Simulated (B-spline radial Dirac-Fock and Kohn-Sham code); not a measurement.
# Satellites and hypersatellites of the K lines of Ds⁷²⁺

System: the Ds⁷²⁺ ion, [Kr] 4d2 (predicted ground configuration).

Calculated with a radial B-spline solver, using multi-electron Dirac-Fock with separately optimised hole states, Breit and Lamb-shift corrections added in first order. Each two-hole energy is an average over J within one jj subconfiguration, not an observable level; in light atoms, where LS coupling holds, the j-resolved values are not observed lines, and for a K spectator the Kα1 hypersatellite is nearly forbidden. No correlation.

Lines without a spectator: Kα2 (K-L2) 145959.9 eV, Kα1 (K-L3) 155634.4 eV, Kβ3 (K-M2) 172492.2 eV, Kβ1 (K-M3) 174914.6 eV. Shifts in eV with one spectator hole (a dash: not computed, or left out as unreliable):

| spectator hole | Kα2 | Kα1 | Kβ3 | Kβ1 |
| --- | --- | --- | --- | --- |
| K (1s) | +2001.7 | +2405.0 | +2685.0 | +2786.7 |
| L2 (2p1/2) | +324.0 | +523.0 | – | +809.5 |
| L3 (2p3/2) | +119.7 | +176.1 | +379.8 | – |
| M2 (3p1/2) | – | +99.8 | +151.6 | +186.4 |
| M3 (3p3/2) | +24.49 | – | +84.8 | +96.8 |
| M4 (3d3/2) | +5.80 | +7.59 | – | – |
| M5 (3d5/2) | -0.76 | +8.24 | – | – |
